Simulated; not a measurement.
Geometry optimisation, RKS PBE-D4/6-31G.

input.yaml

```yaml
crystal:
  periodic: [false, false, false]
  atoms:
    - { symbol: C, position_ang: [0.6309, -2.6164, -0.5668] }
    - { symbol: C, position_ang: [0.8889, -1.2468, 0.0891] }
    - { symbol: O, position_ang: [-0.1799, -0.326, -0.2503] }
    - { symbol: Si, position_ang: [0.0093, 1.2267, 0.3775] }
    - { symbol: C, position_ang: [-1.1363, 2.3919, -0.5707] }
    - { symbol: O, position_ang: [-0.4769, 1.1448, 1.9847] }
    - { symbol: H, position_ang: [-0.3567, -2.9562, -0.2337] }
    - { symbol: H, position_ang: [0.5505, -2.4321, -1.6712] }
    - { symbol: H, position_ang: [1.3613, -3.2935, -0.3139] }
    - { symbol: H, position_ang: [1.861, -0.8718, -0.2511] }
    - { symbol: H, position_ang: [0.9389, -1.3909, 1.1968] }
    - { symbol: H, position_ang: [1.3602, 1.6772, 0.3156] }
    - { symbol: H, position_ang: [-2.2377, 2.1221, -0.5274] }
    - { symbol: H, position_ang: [-0.8713, 2.4603, -1.5888] }
    - { symbol: H, position_ang: [-1.0666, 3.3936, -0.134] }
    - { symbol: H, position_ang: [-1.2986, 0.6944, 2.1884] }
basis:
  gaussian: { orbitals: "6-31G" }
hamiltonian:
  xc: pbe
  dispersion: d4
relax:
  f_tol: 0.02
  max_steps: 50
output:
  orbitals: {}
```

Command:

```bash
$ dft run input.yaml --threads 1 --pin off --max-ram 2048MiB --backend cpu --events-out ev --progress --plain --runs-dir out
```

Question: Where does it end, and by what steps?

Answer: The run converged. Limits of this set-up: no polarisation functions. After 12 steps the energy has fallen by 0.553 eV; H16 moved furthest, 0.65 Å.

```csv
step,energy less start (eV),largest force component (eV/Å),accepted
0,0.0000,3.007,yes
1,-0.4428,1.068,yes
2,-0.5356,0.171,yes
3,-0.5444,0.112,yes
4,-0.5488,0.093,yes
5,-0.5504,0.061,yes
6,-0.5513,0.032,yes
7,-0.5520,0.043,yes
8,-0.5526,0.042,yes
9,-0.5531,0.045,yes
10,-0.5533,0.038,yes
11,-0.5534,0.022,yes
12,-0.5535,0.007,yes
```

```xyz
16
Properties=species:S:1:pos:R:3
C 0.627 -2.550 -0.748
C 0.824 -1.380 0.205
O -0.131 -0.328 -0.170
Si 0.026 1.307 0.421
C -1.235 2.285 -0.603
O -0.233 1.433 2.143
H -0.411 -2.917 -0.690
H 0.824 -2.238 -1.787
H 1.309 -3.380 -0.492
H 1.861 -0.989 0.146
H 0.639 -1.686 1.252
H 1.461 1.771 0.297
H -2.240 1.843 -0.502
H -0.954 2.250 -1.668
H -1.273 3.337 -0.279
H -1.116 1.220 2.519
```

Whether the end is a true minimum wasn't checked by a vibrational analysis.

Run time: 40 s on 1 thread of Intel(R) Xeon(R) 6975P-C (Granite Rapids) (shared host), peak memory 0.16 GiB.
